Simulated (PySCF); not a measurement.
CHN, triplet, geometry from GFN2-xTB (a higher spin typed on purpose: for a closed-shell molecule this is an excited state).

Here is a job for PySCF.
```python
from pyscf import gto, scf, dft

mol = gto.Mole()
mol.atom = '''
    C     0.668656    0.149336   -0.275165
    N    -0.398264   -0.092347    0.284521
    H    -1.224084   -0.249586   -0.340656
'''
mol.basis = 'def2-svp'
mol.charge = 0
mol.spin = 2
mol.verbose = 4
mol.symmetry = True
mol.build()

mf = dft.UKS(mol)
mf.xc = 'r2scan'
mf.kernel()
mf.analyze()
```

Question: What <S^2> does PySCF with R2SCAN/def2-SVP give?

Answer: 2.029

Question: What is the computed total energy (R2SCAN/def2-SVP)?

Answer: -93.1149 Eh

Question: What number of basis functions does R2SCAN/def2-SVP give?

Answer: 33

Question: Give the dipole moment at the level R2SCAN/def2-SVP.

Answer: 1.06 D

These values belong to the state on which the SCF converged, which isn't shown to be the lowest.
